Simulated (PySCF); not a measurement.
PySCF input for Si(GeH3)2(H)2 (Ge2H8Si), SMILES [GeH3][SiH2][GeH3], ωB97X/def2-TZVP. Coordinates come from a PBE0-D3(BJ)/def2-SVP optimisation.

```python
import numpy as np
from pyscf import gto, scf, dft, lo
from pyscf.data import radii
from pyscf.prop.polarizability import rks as pol

mol = gto.M(
    atom='''
    Si    0.06575643   -0.87188461   -0.68131109
    Ge    1.90306019    0.51560858   -0.06700804
    Ge   -1.93288354   -0.12000850    0.37617930
    H     0.34700353   -2.28439205   -0.27401685
    H    -0.11137073   -0.83832126   -2.16715154
    H     1.62592472    1.97183521   -0.48564354
    H     2.10315799    0.47989823    1.45982271
    H     3.20528921    0.04911251   -0.74416738
    H    -3.13679102   -0.99487662   -0.02045051
    H    -2.22859804    1.33598699   -0.03070197
    H    -1.77085826   -0.17206080    1.90718434
    ''',
    basis='def2-TZVP',
    charge=0,
    spin=0,
    max_memory=1600,
    verbose=4,
)
mf = dft.RKS(mol, xc='wb97x').density_fit(auxbasis='def2-universal-jkfit')
mf.grids.level = 3
mf.conv_tol = 1e-10
mf.max_cycle = 100
mf.kernel()
mf.analyze()

# [left out here: the lines that compute and print the populations, bond orders and multipoles]
```

Output:

```
PySCF version 2.14.0

[INPUT] verbose = 4
[INPUT] num. atoms = 11
[INPUT] num. electrons = 86
[INPUT] charge = 0
[INPUT] spin (= nelec alpha-beta = 2S) = 0
[INPUT] symmetry False subgroup None
[INPUT] Mole.unit = angstrom
[INPUT] Symbol           X                Y                Z      unit          X                Y                Z       unit  Magmom
[INPUT]  1 Si     0.065756430000  -0.871884610000  -0.681311090000 AA    0.124261643629  -1.647623125123  -1.287491365729 Bohr   0.0
[INPUT]  2 Ge     1.903060190000   0.515608580000  -0.067008040000 AA    3.596262557663   0.974359003676  -0.126626843744 Bohr   0.0
[INPUT]  3 Ge    -1.932883540000  -0.120008500000   0.376179300000 AA   -3.652620521280  -0.226783197620   0.710875850731 Bohr   0.0
[INPUT]  4 H      0.347003530000  -2.284392050000  -0.274016850000 AA    0.655741635957  -4.316875335634  -0.517816800016 Bohr   0.0
[INPUT]  5 H     -0.111370730000  -0.838321260000  -2.167151540000 AA   -0.210460177993  -1.584197585800  -4.095322881029 Bohr   0.0
[INPUT]  6 H      1.625924720000   1.971835210000  -0.485643540000 AA    3.072552419960   3.726228509674  -0.917733284764 Bohr   0.0
[INPUT]  7 H      2.103157990000   0.479898230000   1.459822710000 AA    3.974392597791   0.906876222364   2.758665112320 Bohr   0.0
[INPUT]  8 H      3.205289210000   0.049112510000  -0.744167380000 AA    6.057118756924   0.092809193190  -1.406272539035 Bohr   0.0
[INPUT]  9 H     -3.136791020000  -0.994876620000  -0.020450510000 AA   -5.927675937795  -1.880044339533  -0.038645863008 Bohr   0.0
[INPUT] 10 H     -2.228598040000   1.335986990000  -0.030701970000 AA   -4.211439937342   2.524649517082  -0.058018314785 Bohr   0.0
[INPUT] 11 H     -1.770858260000  -0.172060800000   1.907184340000 AA   -3.346437116824  -0.325147788774   3.604056071659 Bohr   0.0

nuclear repulsion = 474.600196899199
number of shells = 77
number of NR pGTOs = 327
number of NR cGTOs = 181
basis = def2-TZVP
ecp = {}


[settings echo left out]
init E= -4446.84533001126
  HOMO = -0.286336128516304  LUMO = 0.0237362548177664  gap/eV = 8.43750
cycle= 1 E= -4448.33612347502  delta_E= -1.49  |g|= 0.851  |ddm|= 2.38
  HOMO = -0.400345790767124  LUMO = 0.038632844636961  gap/eV = 11.94522
cycle= 2 E= -4448.34775690159  delta_E= -0.0116  |g|= 0.869  |ddm|= 0.644
  HOMO = -0.375525192738392  LUMO = 0.0602579406878867  gap/eV = 11.85826
cycle= 3 E= -4448.3966256389  delta_E= -0.0489  |g|= 0.0265  |ddm|= 0.31
  HOMO = -0.368421305216632  LUMO = 0.0681777819682256  gap/eV = 11.88047
cycle= 4 E= -4448.39701470318  delta_E= -0.000389  |g|= 0.0121  |ddm|= 0.0557
  HOMO = -0.371223767457  LUMO = 0.0669308514566591  gap/eV = 11.92279
cycle= 5 E= -4448.39705491792  delta_E= -4.02e-05  |g|= 0.00172  |ddm|= 0.0122
  HOMO = -0.371507343306565  LUMO = 0.0668297975926624  gap/eV = 11.92776
cycle= 6 E= -4448.39705685617  delta_E= -1.94e-06  |g|= 0.00063  |ddm|= 0.00344
  HOMO = -0.371487162042458  LUMO = 0.0668754388241322  gap/eV = 11.92845
cycle= 7 E= -4448.39705706461  delta_E= -2.08e-07  |g|= 0.000122  |ddm|= 0.0013
  HOMO = -0.371505357822755  LUMO = 0.066865147846757  gap/eV = 11.92867
cycle= 8 E= -4448.39705707803  delta_E= -1.34e-08  |g|= 2.41e-05  |ddm|= 0.000422
  HOMO = -0.371503646883815  LUMO = 0.0668662813566119  gap/eV = 11.92865
cycle= 9 E= -4448.39705707841  delta_E= -3.8e-10  |g|= 5.46e-06  |ddm|= 7.33e-05
  HOMO = -0.371504377107032  LUMO = 0.0668654116103831  gap/eV = 11.92865
cycle= 10 E= -4448.39705707843  delta_E= -2.18e-11  |g|= 1.52e-06  |ddm|= 1.69e-05
  HOMO = -0.371504058191768  LUMO = 0.0668655677717407  gap/eV = 11.92865
Extra cycle  E= -4448.39705707843  delta_E= -3.64e-12  |g|= 8.56e-07  |ddm|= 3.69e-06
converged SCF energy = -4448.39705707843
**** SCF Summaries ****
Total Energy =                       -4448.397057078434955
Nuclear Repulsion Energy =             474.600196899198693
One-electron Energy =                -7142.968950294111892
Two-electron Energy =                 2219.971696316477846
Two-electron Coulomb Energy =         2402.022630908412339
DFT Exchange-Correlation Energy =     -182.050934591934436
HOMO-LUMO gap [eV] =                    11.928645111536040
**** MO energy ****
MO #1   energy= -398.545136542059  occ= 2
MO #2   energy= -398.545123900166  occ= 2
MO #3   energy= -66.1182642289225  occ= 2
MO #4   energy= -49.8004719966472  occ= 2
MO #5   energy= -49.8004610133624  occ= 2
MO #6   energy= -44.321769341729   occ= 2
MO #7   energy= -44.3217584434541  occ= 2
MO #8   energy= -44.3216169180806  occ= 2
MO #9   energy= -44.3216060121297  occ= 2
MO #10  energy= -44.3215957921658  occ= 2
MO #11  energy= -44.3215848106178  occ= 2
MO #12  energy= -6.31296363355633  occ= 2
MO #13  energy= -6.31295294559648  occ= 2
MO #14  energy= -5.38128097730327  occ= 2
MO #15  energy= -4.48756638370972  occ= 2
MO #16  energy= -4.48755587937001  occ= 2
MO #17  energy= -4.48741320140075  occ= 2
MO #18  energy= -4.48740238753217  occ= 2
MO #19  energy= -4.487365152247    occ= 2
[...]
pop of  0 Si 5s           0.00018
pop of  0 Si 2px          1.99986
pop of  0 Si 2py          1.99986
pop of  0 Si 2pz          1.99986
pop of  0 Si 3px          0.90349
pop of  0 Si 3py          0.87695
pop of  0 Si 3pz          0.86989
pop of  0 Si 4px          0.00719
pop of  0 Si 4py          0.00686
pop of  0 Si 4pz          0.00678
pop of  0 Si 5px          0.00014
pop of  0 Si 5py          0.00025
pop of  0 Si 5pz          0.00032
pop of  0 Si 6px          0.00001
pop of  0 Si 6py          0.00003
pop of  0 Si 6pz          0.00004
pop of  0 Si 3dxy         0.00779
pop of  0 Si 3dyz         0.00543
pop of  0 Si 3dz^2        0.00845
pop of  0 Si 3dxz         0.00526
pop of  0 Si 3dx2-y2      0.00470
pop of  0 Si 4dxy         0.00065
pop of  0 Si 4dyz         0.00037
pop of  0 Si 4dz^2        0.00238
pop of  0 Si 4dxz         0.00050
pop of  0 Si 4dx2-y2      0.00182
pop of  0 Si 4f-3         0.00080
pop of  0 Si 4f-2         0.00007
pop of  0 Si 4f-1         0.00007
pop of  0 Si 4f+0         0.00116
pop of  0 Si 4f+1         0.00021
pop of  0 Si 4f+2         0.00011
pop of  0 Si 4f+3         0.00033
pop of  1 Ge 1s           1.99998
pop of  1 Ge 2s           1.99968
pop of  1 Ge 3s           1.99902
pop of  1 Ge 4s           1.15347
pop of  1 Ge 5s           0.00205
pop of  1 Ge 6s           0.00113
pop of  1 Ge 2px          1.99995
pop of  1 Ge 2py          1.99995
pop of  1 Ge 2pz          1.99995
pop of  1 Ge 3px          1.99982
pop of  1 Ge 3py          1.99982
pop of  1 Ge 3pz          1.99983
pop of  1 Ge 4px          0.89674
pop of  1 Ge 4py          0.88429
pop of  1 Ge 4pz          0.87508
pop of  1 Ge 5px          0.00666
pop of  1 Ge 5py          0.00711
pop of  1 Ge 5pz          0.00698
pop of  1 Ge 6px          0.00020
pop of  1 Ge 6py          0.00019
pop of  1 Ge 6pz          0.00016
pop of  1 Ge 3dxy         1.99917
pop of  1 Ge 3dyz         1.99927
pop of  1 Ge 3dz^2        1.99886
pop of  1 Ge 3dxz         1.99914
pop of  1 Ge 3dx2-y2      1.99895
pop of  1 Ge 4dxy         0.00340
pop of  1 Ge 4dyz         0.00165
pop of  1 Ge 4dz^2        0.00449
pop of  1 Ge 4dxz         0.00203
pop of  1 Ge 4dx2-y2      0.00239
pop of  1 Ge 5dxy         0.00221
pop of  1 Ge 5dyz         0.00094
pop of  1 Ge 5dz^2        0.00155
pop of  1 Ge 5dxz         0.00090
pop of  1 Ge 5dx2-y2      0.00056
pop of  1 Ge 6dxy         0.00024
pop of  1 Ge 6dyz         0.00032
pop of  1 Ge 6dz^2        0.00025
pop of  1 Ge 6dxz         0.00047
pop of  1 Ge 6dx2-y2      0.00068
pop of  1 Ge 4f-3         0.00080
pop of  1 Ge 4f-2         0.00009
pop of  1 Ge 4f-1         0.00004
pop of  1 Ge 4f+0         0.00099
pop of  1 Ge 4f+1         0.00017
pop of  1 Ge 4f+2         0.00005
pop of  1 Ge 4f+3         0.00023
pop of  2 Ge 1s           1.99998
pop of  2 Ge 2s           1.99968
pop of  2 Ge 3s           1.99902
pop of  2 Ge 4s           1.15352
pop of  2 Ge 5s           0.00205
pop of  2 Ge 6s           0.00113
pop of  2 Ge 2px          1.99995
pop of  2 Ge 2py          1.99995
pop of  2 Ge 2pz          1.99995
pop of  2 Ge 3px          1.99982
pop of  2 Ge 3py          1.99983
pop of  2 Ge 3pz          1.99983
pop of  2 Ge 4px          0.90018
pop of  2 Ge 4py          0.87673
pop of  2 Ge 4pz          0.87918
pop of  2 Ge 5px          0.00670
pop of  2 Ge 5py          0.00701
pop of  2 Ge 5pz          0.00704
pop of  2 Ge 6px          0.00021
pop of  2 Ge 6py          0.00017
pop of  2 Ge 6pz          0.00017
pop of  2 Ge 3dxy         1.99902
pop of  2 Ge 3dyz         1.99929
pop of  2 Ge 3dz^2        1.99879
pop of  2 Ge 3dxz         1.99924
pop of  2 Ge 3dx2-y2      1.99906
pop of  2 Ge 4dxy         0.00273
pop of  2 Ge 4dyz         0.00179
pop of  2 Ge 4dz^2        0.00405
pop of  2 Ge 4dxz         0.00231
pop of  2 Ge 4dx2-y2      0.00308
pop of  2 Ge 5dxy         0.00104
pop of  2 Ge 5dyz         0.00103
pop of  2 Ge 5dz^2        0.00101
pop of  2 Ge 5dxz         0.00163
pop of  2 Ge 5dx2-y2      0.00144
pop of  2 Ge 6dxy         0.00054
pop of  2 Ge 6dyz         0.00027
pop of  2 Ge 6dz^2        0.00041
pop of  2 Ge 6dxz         0.00034
pop of  2 Ge 6dx2-y2      0.00040
pop of  2 Ge 4f-3         0.00072
pop of  2 Ge 4f-2         0.00010
pop of  2 Ge 4f-1         0.00003
pop of  2 Ge 4f+0         0.00104
pop of  2 Ge 4f+1         0.00012
pop of  2 Ge 4f+2         0.00011
pop of  2 Ge 4f+3         0.00024
pop of  3 H 1s            1.06692
pop of  3 H 2s            0.00258
pop of  3 H 3s            0.00039
pop of  3 H 2px           0.00015
pop of  3 H 2py           0.00321
pop of  3 H 2pz           0.00028
pop of  4 H 1s            1.06695
pop of  4 H 2s            0.00258
pop of  4 H 3s            0.00039
pop of  4 H 2px           0.00007
pop of  4 H 2py           0.00005
pop of  4 H 2pz           0.00352
pop of  5 H 1s            1.04998
pop of  5 H 2s            0.00245
pop of  5 H 3s            0.00036
pop of  5 H 2px           0.00010
pop of  5 H 2py           0.00220
pop of  5 H 2pz           0.00021
pop of  6 H 1s            1.04996
pop of  6 H 2s            0.00245
pop of  6 H 3s            0.00036
pop of  6 H 2px           0.00009
pop of  6 H 2py           0.00004
pop of  6 H 2pz           0.00239
pop of  7 H 1s            1.04640
pop of  7 H 2s            0.00259
pop of  7 H 3s            0.00030
pop of  7 H 2px           0.00172
pop of  7 H 2py           0.00024
pop of  7 H 2pz           0.00048
pop of  8 H 1s            1.04641
pop of  8 H 2s            0.00259
pop of  8 H 3s            0.00030
pop of  8 H 2px           0.00148
pop of  8 H 2py           0.00078
pop of  8 H 2pz           0.00019
pop of  9 H 1s            1.04999
pop of  9 H 2s            0.00245
pop of  9 H 3s            0.00036
pop of  9 H 2px           0.00014
pop of  9 H 2py           0.00218
pop of  9 H 2pz           0.00020
pop of  10 H 1s           1.04993
pop of  10 H 2s           0.00245
pop of  10 H 3s           0.00036
pop of  10 H 2px          0.00006
pop of  10 H 2py          0.00004
pop of  10 H 2pz          0.00242
 [note: PySCF takes these on meta-Lowdin orbitals]
 ** Mulliken atomic charges  **
charge of    0Si =      0.17556
charge of    1Ge =      0.14809
charge of    2Ge =      0.14807
charge of    3H =     -0.07353
charge of    4H =     -0.07356
charge of    5H =     -0.05531
charge of    6H =     -0.05528
charge of    7H =     -0.05174
charge of    8H =     -0.05175
charge of    9H =     -0.05531
charge of   10H =     -0.05526
Dipole moment(X, Y, Z, Debye):  0.01087, -0.13988, -0.10853
Mulliken charges [-0.0302 -0.0104 -0.0102 -0.015  -0.015   0.0137  0.0137  0.013   0.013
  0.0137  0.0137] spin [0. 0. 0. 0. 0. 0. 0. 0. 0. 0. 0.]
lowdin charges [-0.0524  0.2224  0.2224 -0.0256 -0.0256 -0.0569 -0.0569 -0.0568 -0.0568
 -0.0569 -0.0569] spin [0. 0. 0. 0. 0. 0. 0. 0. 0. 0. 0.]
meta_lowdin charges [ 0.1756  0.1481  0.1481 -0.0735 -0.0736 -0.0553 -0.0553 -0.0517 -0.0517
 -0.0553 -0.0553] spin [0. 0. 0. 0. 0. 0. 0. 0. 0. 0. 0.]
IAO charges [ 0.221   0.237   0.2369 -0.1014 -0.1014 -0.0837 -0.0837 -0.0787 -0.0787
 -0.0837 -0.0836] spin [0. 0. 0. 0. 0. 0. 0. 0. 0. 0. 0.]
bond order Si1-Ge2: Mayer 0.943, Wiberg (Lowdin) 1.181
bond order Si1-Ge3: Mayer 0.943, Wiberg (Lowdin) 1.181
bond order Si1-H4: Mayer 0.948, Wiberg (Lowdin) 0.931
bond order Si1-H5: Mayer 0.948, Wiberg (Lowdin) 0.931
bond order Ge2-H6: Mayer 0.958, Wiberg (Lowdin) 0.963
bond order Ge2-H7: Mayer 0.958, Wiberg (Lowdin) 0.963
bond order Ge2-H8: Mayer 0.957, Wiberg (Lowdin) 0.961
bond order Ge3-H9: Mayer 0.957, Wiberg (Lowdin) 0.961
bond order Ge3-H10: Mayer 0.958, Wiberg (Lowdin) 0.963
bond order Ge3-H11: Mayer 0.958, Wiberg (Lowdin) 0.963
dipole / D [ 0.0109 -0.1399 -0.1085] traceless quadrupole (Buckingham) / D A [[-0.8602 -0.2506  0.2343]
 [-0.2506  0.3146 -0.3822]
 [ 0.2343 -0.3822  0.5457]]
ESP charges [ 0.1685  0.0407  0.0265 -0.0513 -0.0513 -0.0236 -0.0236 -0.0245 -0.0204
 -0.0206 -0.0205]
Isotropic polarizability 96.926435912
Polarizability anisotropy 29.0483612685
```

Self-consistency was reached.

Cost: roughly 90 core-seconds.
